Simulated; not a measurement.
`C[O][SnH]([Cl])[S]C`, relaxed with RKS PBE0-D4/def2-TZVP from a GFN2-xTB geometry. The force threshold is 0.005 eV/Å; the program also tests the step.

Total charge 0; spin multiplicity 1. Sn takes the def2 core potential.

Start:

```xyz
13

C    -1.277    0.293    1.900
O    -0.440    0.221    0.782
Sn   -0.286   -1.371   -0.479
Cl    0.225   -3.187    0.853
S     1.614   -0.718   -1.813
C     1.613    1.098   -1.672
H    -2.333    0.234    1.627
H    -1.088    1.266    2.358
H    -1.056   -0.488    2.629
H    -1.876   -1.663   -1.230
H     0.875    1.521   -2.344
H     1.419    1.387   -0.645
H     2.611    1.406   -1.966
```

Task: How much energy does the relaxation release, and in how many steps? (An estimate is asked.)

Result: The calculation gave: 0.23 eV, in 39 steps, 1 of them rejected.

Task: Which bonds change most? (Estimate.)

Result: The calculation gave: O2–Sn3 from 2.037 to 1.953 Å; Sn3–H10 from 1.783 to 1.700 Å; Sn3–S5 from 2.412 to 2.358 Å; Sn3–Cl4 from 2.309 to 2.337 Å.

Task: Give the relaxed structure. (Best estimate.)

Result: Computed: 
```xyz
13

C    -1.520    0.346    1.742
O    -1.084    0.454    0.406
Sn   -0.497   -1.118   -0.594
Cl    0.920   -2.221    0.901
S     0.741   -0.262   -2.408
C     1.862    0.823   -1.469
H    -2.457   -0.220    1.828
H    -1.703    1.357    2.116
H    -0.772   -0.128    2.388
H    -1.775   -2.166   -0.993
H     1.302    1.557   -0.893
H     2.510    0.241   -0.815
H     2.473    1.336   -2.211
```

Wall-clock time of a run on this molecule (13 atoms): PBE0-D4/def2-TZVP relaxation, 1.7 min. It ran on one NVIDIA H100 GPU, with 2 threads of AMD EPYC 7R13. The host and GPU were shared, so the time is rough. The program was a development build.
